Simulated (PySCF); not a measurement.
# Working with the constants of GeAt

UHF-CCSD(T) constants of GeAt, ²Π (doublet), unpaired electrons π ↑ (basis Ge cc-pVDZ-PP with ECP10, At cc-pVDZ-PP with ECP60; scalar-relativistic core potentials; PySCF 2.14; masses 73.9212 and 209.9871 u):

```
ωe              : 211.2 cm⁻¹
ωexe            : 0.432 cm⁻¹
Be              : 0.043703 cm⁻¹
αe              : 0.000125 cm⁻¹
D (centrifugal) : 7.48e-09 cm⁻¹
De to Ge + At   : 2.46 eV
```

Question: Give the vibrational terms G(v) and spacings up to v = 6.

Answer: G(v) = ωe(v+½) − ωexe(v+½)².

```csv
v,G(v) (cm⁻¹),G(v) − G(v−1),Bv (cm⁻¹)
0,105.5,,0.04364
1,315.8,210.3,0.04352
2,525.3,209.5,0.04339
3,733.9,208.6,0.04327
4,941.7,207.7,0.04314
5,1148.5,206.9,0.04302
6,1354.5,206.0,0.04289
```

Question: How well does the Morse estimate ωe²/(4ωexe) reproduce De, and what is D0?

Answer: It gives 3.20 eV, 130 % of the computed De. D0 = De − G(0) = 2.46 − 0.01 = 2.45 eV.

Correlated steps freeze 8 core orbitals. Correlated levels converge slowly with the basis: in double zeta they bind strong bonds too weakly, by up to about 1 eV, and carry superposition errors of some tenths. Spin–orbit coupling is left out, which matters for elements this heavy, above all for dissociation energies. The state was picked by a PBE0 search and need not be the measured ground state.
